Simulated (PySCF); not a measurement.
# Correlation energy of At²⁺ (astatine, charge +2)

[Xe] 4f14 5d10 6s1 6p4, high-spin 4P determinant (an excited configuration). Calculation: PySCF 2.14, in x2c-TZVPPall (11s7p6d3f, 83 functions); the spin-free X2C one-electron Hamiltonian (Gaussian nucleus). Frozen: [Kr] 4d10 4f14; 23 electrons correlated.

```
  level  correlation energy (mhartree)
   CCSD                        -518.05
    (T)                         -19.09
CCSD(T)                        -537.14
```

Diagnostics: T1 = 0.0077, D1 = 0.0396, largest double amplitude 0.214.

Question: Is a single reference adequate?

Answer: Not fully. Spin-orbit coupling is strong in this species (close to jj coupling), so the high-spin LS determinant is a model state, not a physical level. A double-excitation amplitude exceeds 0.15, a sign of near-degeneracy.

This basis was not built for core-valence correlation, so the inner-shell part is incomplete.

Spin-orbit coupling is strong in this species, so the high-spin LS determinant is a model state.
